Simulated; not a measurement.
Consider the cleavage of the Ge–B bond: `O[BH][GeH3]` + `OCBCl` → `ClBC[O][GeH3]` + `BO`.

Isolated molecules relaxed with PBE0-D4/def2-TZVP; ΔE leaves out vibrations. CCSD(T)/CBS is the MP2 limit (def2-TZVPP, def2-QZVPP) plus CCSD(T) − MP2 in def2-TZVPP, frozen cores. This one scheme is used for every species. Functionals use def2-TZVPP. B3LYP here is the variant with VWN-RPA as its local correlation; programs differ in this. For Ge outer-core shells are correlated without core-valence functions, which leaves a few kJ/mol of doubt a bond. Scalar relativity is left out up to krypton. One conformer a species, not always the lowest.

```json
{"level": "PBE-D4", "ΔE (kJ/mol)": "-9.1", "difference from CCSD(T)/CBS": "14.1"}
{"level": "r2SCAN-D4", "ΔE (kJ/mol)": "-19.5", "difference from CCSD(T)/CBS": "3.7"}
{"level": "PBE0-D4", "ΔE (kJ/mol)": "-12.7", "difference from CCSD(T)/CBS": "10.5"}
{"level": "B3LYP-D4", "ΔE (kJ/mol)": "-26.3", "difference from CCSD(T)/CBS": "-3.1"}
{"level": "ωB97X-V", "ΔE (kJ/mol)": "-26.8", "difference from CCSD(T)/CBS": "-3.6"}
{"level": "ωB97M-V", "ΔE (kJ/mol)": "-24.5", "difference from CCSD(T)/CBS": "-1.3"}
{"level": "B2PLYP", "ΔE (kJ/mol)": "-29.0", "difference from CCSD(T)/CBS": "-5.8"}
{"level": "PBE", "ΔE (kJ/mol)": "-6.7", "difference from CCSD(T)/CBS": "16.5"}
{"level": "r2SCAN", "ΔE (kJ/mol)": "-18.6", "difference from CCSD(T)/CBS": "4.6"}
{"level": "PBE0", "ΔE (kJ/mol)": "-10.6", "difference from CCSD(T)/CBS": "12.6"}
{"level": "B3LYP", "ΔE (kJ/mol)": "-22.8", "difference from CCSD(T)/CBS": "0.4"}
{"level": "HF/def2-TZVPP", "ΔE (kJ/mol)": "-45.6", "difference from CCSD(T)/CBS": "-22.4"}
{"level": "MP2/def2-TZVPP", "ΔE (kJ/mol)": "-33.4", "difference from CCSD(T)/CBS": "-10.2"}
{"level": "SCS-MP2/def2-TZVPP", "ΔE (kJ/mol)": "-38.7", "difference from CCSD(T)/CBS": "-15.5"}
{"level": "CCSD/def2-TZVPP", "ΔE (kJ/mol)": "-28.8", "difference from CCSD(T)/CBS": "-5.6"}
{"level": "CCSD(T)/def2-TZVPP", "ΔE (kJ/mol)": "-28.0", "difference from CCSD(T)/CBS": "-4.8"}
{"level": "HF/def2-QZVPP", "ΔE (kJ/mol)": "-46.8", "difference from CCSD(T)/CBS": "-23.6"}
{"level": "MP2/def2-QZVPP", "ΔE (kJ/mol)": "-31.1", "difference from CCSD(T)/CBS": "-7.9"}
{"level": "SCS-MP2/def2-QZVPP", "ΔE (kJ/mol)": "-36.7", "difference from CCSD(T)/CBS": "-13.5"}
{"level": "HF/CBS(def2)", "ΔE (kJ/mol)": "-47.0", "difference from CCSD(T)/CBS": "-23.8"}
{"level": "MP2/CBS(def2)", "ΔE (kJ/mol)": "-28.6", "difference from CCSD(T)/CBS": "-5.4"}
{"level": "CCSD/CBS(def2)", "ΔE (kJ/mol)": "-24.0", "difference from CCSD(T)/CBS": "-0.8"}
{"level": "CCSD(T)/CBS", "ΔE (kJ/mol)": "-23.2", "difference from CCSD(T)/CBS": "0"}
```

Largest T1 diagnostic among the species: 0.014.

In def2-TZVPP, CCSD(T) changes the Hartree–Fock value by +17.6 kJ/mol (the triples alone add +0.8 kJ/mol) and MP2 changes it by +12.2 kJ/mol. From PBE to PBE0 (25 % exact exchange), in def2-TZVPP and without D4, ΔE moves by −3.8 kJ/mol.

CCSD(T)/CBS has its own doubt, a few kJ/mol and more with outer-core shells, so smaller differences from it don't rank the levels.

Wall times of runs on species here (5 to 11 atoms): PBE-D4/def2-TZVPP single point (4 runs), 0.75 to 2.6 s each on 2 to 4 threads; B3LYP-D4/def2-TZVPP single point (4 runs), 0.85 to 5.5 s each on 2 to 4 threads; B97M-V/def2-TZVPP single point (3 runs), 2.5 to 10 s each on 2 threads; MP2/def2-QZVPP single point (3 runs), 12 to 26 s each on 2 to 4 threads; CCSD(T)/def2-QZVPP single point, 37 s on 2 threads; PBE0-D4/def2-TZVP vibrational analysis (3 runs), 13 to 99 s each on 2 threads. They ran on various Arm Neoverse and Intel Xeon processors (where recorded). Some hosts were shared with other jobs. The program was a development build.
